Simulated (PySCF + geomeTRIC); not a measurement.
[Zr(N(CH3)2)4] (charge 0, multiplicity 1), TPSS-D3(BJ)/def2-SVP (PySCF + geomeTRIC). The calculation was stopped at its time limit.

```python
import json, numpy as np
from pyscf import gto, dft
from fastk import lowrank_exchange
atoms = """
Zr    -0.007816    -0.010319     0.200216
N      1.525691     1.301934    -0.068902
C      2.752550     0.853423    -0.690494
C      1.813390     2.216744     1.015979
H      3.313446     1.705151    -1.120282
H      3.440432     0.353171     0.027365
H      2.523858     0.153932    -1.506680
H      2.486389     1.769720     1.782473
H      2.324838     3.124338     0.643082
H      0.874820     2.523241     1.498348
N      0.438292    -1.995892     0.141025
C      1.807957    -2.428639     0.311369
C     -0.219999    -2.787864    -0.877180
H      1.852244    -3.485386     0.636910
H      2.399588    -2.363461    -0.629105
H      2.299329    -1.817656     1.081397
H      0.318690    -2.760494    -1.851517
H     -0.271590    -3.852282    -0.578956
H     -1.245260    -2.420280    -1.024455
N     -1.364095     0.508316    -1.241257
C     -0.727181     0.499412    -2.547869
C     -1.788244     1.867214    -0.931847
H     -1.447763     0.784592    -3.335903
H      0.123312     1.216165    -2.608196
H     -0.364408    -0.510072    -2.780343
H     -0.947796     2.594162    -1.005588
H     -2.571537     2.200738    -1.636649
H     -2.203022     1.906215     0.084625
N     -0.921487     0.237106     2.014160
C     -0.059100    -0.248330     3.078710
C     -2.127602    -0.579279     1.974574
H     -0.549642    -0.132338     4.062404
H      0.188730    -1.328284     2.962719
H      0.871004     0.333843     3.101991
H     -1.894300    -1.664368     1.885794
H     -2.718324    -0.446588     2.899211
H     -2.753031    -0.279893     1.122426
"""
def scf(charge, spin, dm0=None):
    mol = gto.M(atom=atoms, basis='def2-svp', ecp={'Zr': 'def2-svp'}, charge=charge, spin=spin, verbose=3, max_memory=7560)
    mf = dft.KS(mol, xc='tpss').density_fit(auxbasis="def2-universal-jkfit")
    mf.disp = 'd3bj'
    mf.grids.level = 3
    mf.conv_tol = 1e-8
    mf.max_cycle = 120
    mf.level_shift = 0.25
    mf.kernel(dm0)
    if not mf.converged:
        mf = mf.newton().run(mf.mo_coeff, mf.mo_occ).undo_soscf()
    return mf
mf = scf(0, 0)
from pyscf.geomopt.geometric_solver import kernel as optimize
path = []
done, mol = optimize(mf, maxsteps=120, assert_convergence=False, callback=lambda env: path.append((env["energy"], bool(env["g_scanner"].converged))))
res = dict(converged=bool(done and path[-1][1]), energy=path[-1][0], path=[e for e, c in path], xyz=mol.atom_coords(unit="Angstrom").tolist(), nao=mol.nao)
json.dump(res, open("result.json", "w"))
```

The last lines of the output:

```
Step   33 : Displace = 2.428e-02/5.297e-02 (rms/max) Trust = 3.000e-01 (=) Grad = 1.138e-03/3.554e-03 (rms/max) E (change) = -585.2136597489 (-3.046e-04) Quality = 1.289
Step   34 : Displace = 4.514e-02/9.391e-02 (rms/max) Trust = 3.000e-01 (=) Grad = 1.405e-03/4.265e-03 (rms/max) E (change) = -585.2138779004 (-2.182e-04) Quality = 1.062
Step   35 : Displace = 3.433e-02/6.201e-02 (rms/max) Trust = 3.000e-01 (=) Grad = 1.837e-03/5.773e-03 (rms/max) E (change) = -585.2141236713 (-2.458e-04) Quality = 0.931
Step   36 : Displace = 3.810e-02/7.202e-02 (rms/max) Trust = 3.000e-01 (=) Grad = 1.401e-03/4.214e-03 (rms/max) E (change) = -585.2144364285 (-3.128e-04) Quality = 1.660
Step   37 : Displace = 1.049e-01/2.035e-01 (rms/max) Trust = 3.000e-01 (=) Grad = 1.935e-03/5.495e-03 (rms/max) E (change) = -585.2148791366 (-4.427e-04) Quality = 0.915
Step   38 : Displace = 5.036e-02/8.613e-02 (rms/max) Trust = 3.000e-01 (=) Grad = 1.709e-03/4.911e-03 (rms/max) E (change) = -585.2150796379 (-2.005e-04) Quality = 1.007
Step   39 : Displace = 2.439e-02/5.172e-02 (rms/max) Trust = 3.000e-01 (=) Grad = 1.240e-03/3.639e-03 (rms/max) E (change) = -585.2153496426 (-2.700e-04) Quality = 1.513
Step   40 : Displace = 1.495e-01/3.114e-01 (rms/max) Trust = 3.000e-01 (=) Grad = 1.497e-03/3.367e-03 (rms/max) E (change) = -585.2159232434 (-5.736e-04) Quality = 1.300
Step   41 : Displace = 9.547e-02/2.064e-01 (rms/max) Trust = 3.000e-01 (=) Grad = 1.656e-03/3.890e-03 (rms/max) E (change) = -585.2162205360 (-2.973e-04) Quality = 1.122
Step   42 : Displace = 1.543e-01/3.248e-01 (rms/max) Trust = 3.000e-01 (=) Grad = 3.176e-03/1.208e-02 (rms/max) E (change) = -585.2161974833 (+2.305e-05) Quality = -0.060
Step   43 : Displace = 7.987e-02/1.494e-01 (rms/max) Trust = 7.717e-02 (-) Grad = 2.035e-03/4.918e-03 (rms/max) E (change) = -585.2168468731 (-6.494e-04) Quality = 0.842
Step   44 : Displace = 6.145e-02/1.193e-01 (rms/max) Trust = 1.091e-01 (+) Grad = 1.659e-03/4.852e-03 (rms/max) E (change) = -585.2171979330 (-3.511e-04) Quality = 1.005
Step   45 : Displace = 4.931e-02/1.104e-01 (rms/max) Trust = 1.543e-01 (+) Grad = 1.188e-03/4.089e-03 (rms/max) E (change) = -585.2175810843 (-3.832e-04) Quality = 1.367
Step   46 : Displace = 8.540e-02/2.013e-01 (rms/max) Trust = 2.183e-01 (+) Grad = 1.388e-03/4.621e-03 (rms/max) E (change) = -585.2178216360 (-2.406e-04) Quality = 0.927
```
